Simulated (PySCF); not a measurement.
Species: C7H10N2.
SMILES with atom numbers: `[CH3:1][N:2]([CH3:3])[c:4]1[cH:5][cH:6][cH:7][n:8][cH:9]1`

Cartesian coordinates in Å at the GFN2-xTB level; atoms count from 1:
```
atom  x, y, z in Å
C1    -1.8418   -1.1239    0.5245
N2    -1.1747    0.0674    0.0605
C3    -1.9438    1.0382   -0.6805
C4     0.1948    0.1127    0.0189
C5     0.9971   -0.9238    0.5192
C6     2.3729   -0.8007    0.4866
C7     2.9340    0.3492   -0.0450
N8     2.1958    1.3340   -0.5302
C9     0.8855    1.2224   -0.5038
H10   -2.9136   -0.9426    0.5658
H11   -1.6607   -1.9857   -0.1305
H12   -1.5065   -1.3744    1.5332
H13   -3.0015    0.7975   -0.6022
H14   -1.7937    2.0407   -0.2715
H15   -1.6713    1.0506   -1.7418
H16    0.5577   -1.8203    0.9273
H17    2.9988   -1.5934    0.8687
H18    4.0045    0.4937   -0.0876
H19    0.3566    2.0679   -0.9191
```

NICS is the negative of the GIAO shielding at a point without a nucleus: at the ring centre (0) and 1 Å above and below it (1); zz is the component along the ring normal. Level: GIAO PBE0/pcSseg-1 (PySCF, non-relativistic, gas phase) on the GFN2-xTB geometry, one conformer.

Ring bond lengths (Å), with Mayer bond orders in brackets: C4–C5 1.403 (1.33), C5–C6 1.382 (1.47), C6–C7 1.386 (1.39), C7–N8 1.323 (1.46), N8–C9 1.315 (1.52), C9–C4 1.408 (1.27).

**Question.** What do the NICS probes read (ppm)?

**Answer.** 
```tsv
ring	type	NICS(0)	NICS(1), two faces	NICS(1)zz, two faces	rms pucker (Å)	centre to ring atoms, mean (Å)
C4–C5–C6–C7–N8–C9	6-membered ring with N; formal bonds all aromatic	-7.6	-10.8 / -10.6	-26.6 / -26.4	0.00	1.37
```

**Question.** What can be read from them?

**Answer.** 
- C4–C5–C6–C7–N8–C9: mean NICS(1)zz -26.5 ppm, shielded. For a flat ring without four-coordinate atoms the NICS criterion counts such a value as aromatic.

**Question.** How equal are the bonds by HOMA? HOMA = 1 − mean of α(R − Ropt)² over the ring bonds, with Krygowski's 1993 parameters (CC: Ropt 1.388 Å, α 257.7 Å⁻²; CN: Ropt 1.334 Å, α 93.52 Å⁻²).

**Answer.** 
- C4–C5–C6–C7–N8–C9: HOMA 0.96; the largest term is that of C9–C4, α(R − Ropt)² = 0.10. The geometric and the magnetic index point the same way.

**Question.** At the second NICS(1) probe listed for ring C4–C5–C6–C7–N8–C9, 1 Å off the ring, what do the in-plane components average?

**Answer.** The isotropic value is a third of the trace: (3 × -10.6 − (-26.4))/2 = -2.7 ppm.

**Question.** Give the inner angles of the rings and the Hirshfeld charges of the ring atoms.

**Answer.** 
- C4–C5–C6–C7–N8–C9: C4 115.7° (+0.043 e), C5 119.7° (-0.067 e), C6 119.1° (-0.058 e), C7 122.2° (-0.014 e), N8 119.0° (-0.167 e), C9 124.3° (-0.016 e); sum 720.0° against 720° for a flat convex ring.

**Question.** How shielded are the nuclei of the rings and their hydrogens (means over atoms taken as equivalent)?

**Answer.** 
```
atoms                          environment  σ isotropic (ppm)  principal values of the symmetric part, first atom (ppm)
   C4     aromatic carbon bearing nitrogen               39.9                                         -39.7, 6.6, 152.8
   C5                   aromatic CH carbon               66.9                                        -28.1, 50.1, 178.8
   C6                   aromatic CH carbon               58.6                                        -56.3, 56.5, 175.6
   C7  aromatic CH next to a ring nitrogen               44.0                                        -61.1, 45.0, 148.2
   N8               pyridine-type nitrogen              -95.0                                     -412.6, -179.3, 306.9
   C9  aromatic CH next to a ring nitrogen               49.4                                        -39.4, 42.9, 144.6
  H16                    aromatic hydrogen              24.90                                          20.2, 23.8, 30.7
  H17                    aromatic hydrogen              24.44                                          21.6, 23.7, 28.1
  H18                    aromatic hydrogen              23.38                                          19.4, 23.8, 26.9
  H19                    aromatic hydrogen              23.48                                          17.9, 22.6, 29.9
```

Time and hardware: the PBE0/pcSseg-1 NMR shielding run behind this (19 atoms in its input) took 36 s of wall time on one thread (processor not recorded).
